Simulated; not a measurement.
Exchange energies: the exact (Fock) value of the Kohn-Sham orbitals and density-functional approximations, as 100 (|E| - |E exact|)/|E exact|, negative where the magnitude is too small. Species: Pd [Kr] 4d10; Hs+ [Rn] 5f14 6d5 7s2. Method: non-relativistic Kohn-Sham, PBE, spin-polarised, spherical densities, point nucleus; computed with a radial shooting solver on a logarithmic mesh with Libxc functionals. Every spin shell is full or empty, so the densities are truly spherical. Functionals are evaluated on that one density, not self-consistently.

| functional | Pd | Hs+ |
|---|---|---|
| exact (hartree) | -138.957 | -561.114 |
| LDA | -4.95 | -3.32 |
| PBE | -0.36 | -0.34 |
| PBEsol | -2.27 | -1.60 |
| OPTX | +1.21 | +2.23 |
| WC | -0.83 | -0.56 |
| SOGGA | -2.28 | -1.60 |
| B86b | +0.07 | -0.04 |
| G96 | +0.40 | +0.47 |
| APBE | +0.40 | +0.18 |
| revTPSS | -0.84 | -0.89 |
| r2SCAN | -0.04 | -0.26 |
| MVS | +0.11 | +0.02 |

Of two timed runs behind this, the shorter took 0.31 s of wall time and the longer 0.53 s, on one thread (processor not recorded).
